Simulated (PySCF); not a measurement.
The same groups moved round the core (silole methyl). Gas-phase values, no solvent. Strings in code marks are SMILES.

The four lowest singlet excitations (Tamm–Dancoff). Computed with PBE-D3(BJ)/def2-TZVP // PBE0-D3(BJ)/def2-TZVP run with PySCF. Excitations are Tamm–Dancoff values on a coarser integration grid. The basis has no diffuse functions, so Rydberg states are missing or too high.

| state | energy (eV) | wavelength (nm) | oscillator strength |
|---|---|---|---|
| S1 | 4.37 | 284 | 0.117 |
| S2 | 5.05 | 245 | 0.001 |
| S3 | 5.49 | 226 | 0.006 |
| S4 | 5.56 | 223 | 0.001 |

**Question.** Name which member gives these states.
A) `C[SiH]1C=CC=C1`
B) `CC1=C[SiH2]C=C1`
C) `CC1=CC=C[SiH2]1`

**Answer.** C, `CC1=CC=C[SiH2]1`
